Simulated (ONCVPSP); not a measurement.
## U: from the effect back to the setting (ONCV)

Base potential:

ONCVPSP 4.0.1 input, shortened (lines: element, Z, core and valence counts, functional; n l f; lmax; l rc ep ncon nbas qcut; lloc lpopt rc5 dvloc0; l nproj debl; icmod fcfact rcfact), LDA (Perdew-Wang 92), scalar-relativistic:

```
  U 92.00   12    6  -001012      upf
    1    0    2.00
    2    0    2.00
    2    1    6.00
    3    0    2.00
    3    1    6.00
    3    2   10.00
    4    0    2.00
    4    1    6.00
    4    2   10.00
    4    3   14.00
    5    0    2.00
    5    1    6.00
    5    2   10.00
    5    3    2.50
    6    0    2.00
    6    1    6.00
    6    2    1.50
    7    0    2.00
    3
    0    2.65    0.00    4    8    5.50
    1    2.70    0.00    4    9    5.70
    2    1.55    0.00    4    8   12.20
    3    1.25    0.00    4    9    9.30
    4    5    1.05    0.00
    0    2    2.10
    1    2    1.30
    2    3    2.30
    3    3    0.60
    1    0.55    0.00
```

Cutoffs, loose and tight: the cutoffs (Ha) at which the residual kinetic energy of the hardest occupied pseudo-wave falls to 1 and 0.1 mHa per electron. They do not see the model core or the augmentation charge, which bear on the density cutoff. Test errors are all-electron minus pseudo excitation energies from the reference, over the configurations 5d10 5f3 6s2 6p6 6d1 7s2; 5d10 5f3 6s2 6p6 6d1 7s1; 5d10 5f3 6s2 6p6 6d1 7s0; 5d10 5f3 6s2 6p6 6d0 7s2; variants that change the core or the reference have their own tests.

Only the scale of all radii but the core radius (base = 1) is moved (2 further runs of the sweep failed or gave no value and are left out):

| scale of all radii but the core radius (base = 1) | cutoff, loose | cutoff, tight | bound ghosts | largest test error (meV) |
| --- | --- | --- | --- | --- |
| 0.79 | 308 Ha | 365 Ha | s, p, f | -32 |
| 0.93 | 119 Ha | 250 Ha | s, p, f | -25 |
| 1.01 | 65 Ha | 205 Ha | s, p | -23 |
| 1.07 | 45 Ha | 172 Ha | s, p, f | -22 |
| 1.15 | 41 Ha | 105 Ha | s, p, f | -26 |

Problem. One more run gave cutoff, loose: 214 Ha; cutoff, tight: 307 Ha; bound ghosts: s, p, f; largest test error (meV): -28. Which value of the scale of all radii but the core radius (base = 1) was used?

Solution. 0.84. The loose cutoff moves one way along this sweep, from 308 Ha at 0.79 to 41 Ha at 1.15, which places the run between 0.79 and 0.93.

Run times: 7 timed runs behind this took 12 to 14 s of wall time each (median 12 s), on one thread (processor not recorded).
